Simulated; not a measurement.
Reactions of `B[CH2][GeH2][Cl]`.

Calculated with an electronic-structure code (gas phase, PBE0-D4/def2-TZVP geometries, no zero-point term in ΔE). CCSD(T)/CBS is the MP2 limit (def2-TZVPP, def2-QZVPP) plus CCSD(T) − MP2 in def2-TZVPP, frozen cores. This one scheme is used for every species. Functionals use def2-TZVPP. For As, Ge, Se outer-core shells are correlated without core-valence functions, which leaves a few kJ/mol of doubt a bond. Scalar relativity is left out up to krypton. One conformer a species, not always the lowest.

```
                                                                         reaction  ωB97M-V (kJ/mol)  CCSD(T)/CBS(def2) (kJ/mol)
                                `B[CH2][GeH2][Cl]` + H₂ → `[CH3][GeH2][Cl]` + BH₃                 4                           4
  `B[CH2][GeH2][Cl]` + `F[SiH2]N[SiH3]` → `BN([SiH3])[SiH2]F` + `[CH3][GeH2][Cl]`              -102                        -102
                              `B[CH2][GeH2][Cl]` + `C=N` → `BCN=C` + `[Cl][GeH3]`                67                          73
                    `B[CH2][GeH2][Cl]` + `CC(N)O` → `BNC(C)O` + `[CH3][GeH2][Cl]`              -138                        -136
                           `B[CH2][GeH2][Cl]` + SiH₄ → `B[CH2][GeH2][SiH3]` + HCl                62                          57
`B[CH2][GeH2][Cl]` + `Cl[SiH]1N[SiH2]1` → `BN1[SiH2][SiH]1Cl` + `[CH3][GeH2][Cl]`               -99                         -98
                 `B[CH2][GeH2][Cl]` + `OC[AsH2]` → `B[AsH]CO` + `[CH3][GeH2][Cl]`                -6                         -10
                            `B[CH2][GeH2][Cl]` + H₂Se → `B[CH2][GeH2][SeH]` + HCl                18                          13
         `B[CH2][GeH2][Cl]` + `N[SiH](Cl)Cl` → `[Cl][GeH2][NH][SiH](Cl)Cl` + `BC`               -14                         -13
   `B[CH2][GeH2][Cl]` + `[OH][Al]([F])[SH]` → `BC[O][Al]([F])[SH]` + `[Cl][GeH3]`               109                         120
```

Largest T1 diagnostic: 0.013, for `B[AsH]CO`.

Wall times of runs on species here (2 to 13 atoms): PBE0-D4/def2-TZVPP single point (25 runs), 0.05 to 4.7 s each on 2 to 4 threads, plus one NVIDIA H100 GPU for one of the runs; PBE0-D4/def2-TZVP vibrational analysis (20 runs), 0.15 s to 11 min each on 2 to 4 threads, plus one NVIDIA H100 GPU for one of the runs. They ran on various AMD EPYC, Arm Neoverse and Intel Xeon processors (where recorded). Some hosts and some GPUs were shared, and the program was a development build.
